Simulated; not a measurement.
Basis-set extrapolation for CH3F2OSi, SMILES `CO[Si](F)F` radical (PBE0-D4/def2-TZVP geometry, frozen core). Multiplicity 2, UHF reference.

```tsv
	def2-TZVPP	def2-QZVPP
HF	-602.578464	-602.604063
MP2 correlation	-0.997147	-1.084787
CCSD(T) correlation	-1.047601	not run
```

Energies in hartree. Use E(X) = E(∞) + A·exp(−7.88·√X) for Hartree–Fock and E(X) = E(∞) + B·X^(−2.97) for correlation, with X = 3 and 4, and add CCSD(T) minus MP2 of the smaller set to the MP2 limit.

Problem. What is the CCSD(T) energy at the basis-set limit?

Solution. HF limit: -602.604063 + (-0.025599) × 0.13774 = -602.60759. MP2 limit: -1.084787 + (-0.087640) × 0.74074 = -1.14971. Higher-order term: -1.047601 − (-0.997147) = -0.05045. Total: -603.80775 hartree, 4.94 eV below CCSD(T)/def2-TZVPP.

Wall-clock times of runs on this molecule (8 atoms): PBE0-D4/def2-TZVPP single point, 2.7 s; CCSD(T)/def2-TZVPP single point, 3.6 min. They ran on 4 threads of AMD EPYC 7B13. The hosts were shared, and the program was a development build.
